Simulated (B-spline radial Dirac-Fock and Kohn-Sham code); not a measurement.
Electron momentum distribution of U: Compton profiles

System: neutral uranium, configuration 1s2 2s2 2p6 3s2 3p6 3d10 4s2 4p6 4d10 4f14 5s2 5p6 5d10 5f4 6s2 6p6 6d1 7s1 (an excited configuration).

The run's input, task.json:

```json
{"items": [{
  "Z": 92,
  "q": 0,
  "cfg": [[1, 0, 2], [2, 0, 2], [2, 1, 6], [3, 0, 2], [3, 1, 6], [3, 2, 10], [4, 0, 2], [4, 1, 6], [4, 2, 10], [4, 3, 14], [5, 0, 2], [5, 1, 6], [5, 2, 10], [5, 3, 4], [6, 0, 2], [6, 1, 6], [6, 2, 1], [7, 0, 1]],
  "A": 238,
  "rrms": 5.8571,
  "do": ["scatter"],
  "s": [0.0, 0.08, 0.1, 0.12, 0.15, 0.18, 0.22, 0.26, 0.32, 0.39, 0.47, 0.58, 0.7, 0.85, 1.04, 1.26, 1.54, 1.87, 2.27, 2.77, 3.37, 4.1, 4.99],
  "pz": [0, 0.1, 0.2, 0.3, 0.4, 0.5, 0.6, 0.8, 1.0, 1.2, 1.4, 1.6, 1.8, 2.0, 2.5, 3.0, 4.0, 5.0, 7.0, 10.0, 15.0, 20.0, 30.0, 40.0, 60.0, 100.0],
  "hv_scatter": [1000, 2000, 8047.8, 10000, 50000, 100000, 200000, 1000000]
}]}
```

Launch: `python xray_run.py task.json out`

Level of theory: the impulse approximation on relativistic Hartree-Fock (Dirac-Fock) wave functions, averaged over the configuration; a radial finite-basis atomic code. pz is in atomic units of momentum; subshell profiles are per electron, for a selection of subshells; open shells are spread over both j values by their weights.

```
 pz   J total   J 3s1/2   J 5p3/2   J 5d5/2   J 7s1/2
  0     13.12    0.0584     0.173     0.150      2.06
0.1     12.77    0.0584     0.173     0.150      1.73
0.2     12.00    0.0583     0.173     0.150      1.04
0.3     11.26    0.0583     0.173     0.150     0.469
0.4     10.69    0.0582     0.173     0.150     0.179
0.5     10.22    0.0581     0.173     0.150    0.0842
0.6     9.772    0.0580     0.172     0.150    0.0678
0.8     8.829    0.0578     0.170     0.150    0.0628
  1     7.912    0.0574     0.167     0.149    0.0419
1.2     7.138    0.0570     0.161     0.148    0.0220
1.4     6.539    0.0565     0.153     0.145    0.0104
1.6     6.083    0.0559     0.142     0.140   0.00550
1.8     5.720    0.0553     0.130     0.134   0.00399
  2     5.404    0.0546     0.116     0.126   0.00375
2.5     4.672    0.0526    0.0807     0.101   0.00338
  3     3.980    0.0503    0.0502    0.0731   0.00214
  4     2.955    0.0448    0.0183    0.0294  0.000546
  5     2.415    0.0386    0.0126    0.0105  0.000388
  7     1.793    0.0263   0.00998   0.00569  0.000204
 10     1.088    0.0126   0.00223   0.00329  4.59e-05
 15    0.5375   0.00484   0.00120  0.000486  2.34e-05
 20    0.3079   0.00446  0.000501  0.000387  5.09e-06
 30    0.1241   0.00232  8.68e-05  0.000170  3.30e-06
 40   0.05967  0.000592  7.62e-05  4.46e-05    < 1e-6
 60   0.01962  0.000140  2.32e-05  3.35e-06    < 1e-6
100  0.004638  8.51e-05  1.68e-06    < 1e-6    < 1e-6
```

J(0) = 13.12. The 7s1/2 subshell gives the largest part, 16 %.

Mean momentum ⟨p⟩ by subshell (a.u.): 1s1/2 111, 2s1/2 39.6, 2p1/2 51.3, 2p3/2 41.3, 3s1/2 19.6, 3p1/2 23.3, 3p3/2 20.3, 3d3/2 24.4, 3d5/2 23.5, 4s1/2 10.5, 4p1/2 11.8, 4p3/2 10.6, 4d3/2 11.9, 4d5/2 11.5, 4f5/2 12.5, 4f7/2 12.3, 5s1/2 5.18, 5p1/2 5.57, 5p3/2 5.00, 5d3/2 5.04, 5d5/2 4.86, 5f5/2 3.37, 5f7/2 3.24, 6s1/2 2.14, 6p1/2 2.16, 6p3/2 1.83, 6d3/2 1.02, 6d5/2 0.963, 7s1/2 0.513.

Values without a named source are computed, but for edge energies of neutral atoms, which are taken from tables.
